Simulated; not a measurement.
Two members of one family (Same ligands, another metal), computed with an electronic-structure code in the gas phase; def2 core potentials for Zr, no spin–orbit coupling. The two geometries come from different levels. Binding counts from free atoms in the multiplicity of their measured ground term, without zero-point energy. Names give formal oxidation states. A dash marks a value that wasn't run or was left out as unsound. The structures are stationary points that may keep the symmetry of their start.

First: Zr(SMe)F3 (singlet, charge 0, PBE-D4/def2-SVP geometry).

Cartesian coordinates in Å:
```
Zr 1.171 -0.943 0.032
S 0.333 0.941 -1.248
C -1.152 1.036 -0.147
H -2.060 0.818 -0.740
H -1.214 2.055 0.278
H -1.126 0.324 0.709
F 1.346 -0.397 1.859
F 2.839 -1.496 -0.710
F -0.138 -2.338 -0.033
```

| level | HOMO (eV) | LUMO (eV) | gap (eV) | vertical IE (eV) | vertical triplet (eV) | binding per atom (eV) |
| --- | --- | --- | --- | --- | --- | --- |
| PBE-D4/def2-SVP | -6.35 | -2.52 | 3.83 | – | – | – |
| PBE-D4/def2-TZVP | -6.45 | -2.67 | 3.79 | 9.62 | 4.18 | – |
| r2SCAN-D4/def2-TZVP | -6.73 | -2.51 | 4.22 | – | 4.23 | – |
| PBE0-D4/def2-TZVP | -7.67 | -1.83 | 5.85 | 9.75 | 4.22 | 4.48 |
| PBE0-D4/def2-TZVPD | -7.67 | -1.83 | 5.84 | – | – | 4.48 |

Metal–donor distances: 1 × S 2.43 Å, 3 × F 1.91 Å.

Second: Ti(SMe)F3 (singlet, charge 0, PBE0-D4/def2-SVP geometry).

```xyz
9

Ti   -0.925    1.172   -0.080
S     0.943    0.359   -1.038
C     0.996   -1.147    0.004
H     1.160   -0.887    1.060
H     1.841   -1.752   -0.350
H     0.072   -1.732   -0.103
F    -2.174   -0.020   -0.274
F    -1.303    2.675   -0.840
F    -0.611    1.332    1.621
```

Estimate the same table for the second.


```tsv
level	HOMO (eV)	LUMO (eV)	gap (eV)	vertical IE (eV)	vertical triplet (eV)	binding per atom (eV)
PBE-D4/def2-SVP	-6.38	-3.58	2.79	–	–	4.54
PBE-D4/def2-TZVP	-6.55	-3.74	2.81	9.72	3.51	–
r2SCAN-D4/def2-TZVP	-6.83	-3.69	3.14	–	3.42	–
PBE0-D4/def2-TZVP	-7.78	-2.80	4.98	9.85	3.15	4.24
PBE0-D4/def2-TZVPD	-7.77	-2.79	4.98	–	–	4.24
```

Metal–donor distances: 1 × S 2.25 Å, 3 × F 1.73 to 1.74 Å.

Run times: 24 timed runs behind this (inputs of 9 atoms) took 1.3 to 32 s of wall time each (median 6 s), on 2 to 4 threads of AMD EPYC 7R13 or Arm Neoverse V1, plus one NVIDIA H100 GPU for 2 of the runs. Of these: PBE-D4/def2-SVP single point (2 runs), 1.3 to 1.8 s each on 2 to 4 threads; PBE0-D4/def2-TZVPD single point (4 runs), 1.5 to 21 s each on 2 to 4 threads, plus one NVIDIA H100 GPU for 2 of the runs; r2SCAN-D4/def2-TZVP single point (4 runs), 4.6 to 31 s each on 2 to 4 threads; PBE-D4/def2-SVP relaxation, 32 s on 4 threads. This isn't a like-for-like benchmark. The hosts and some GPUs were shared, so the times are rough. The program was a development build.
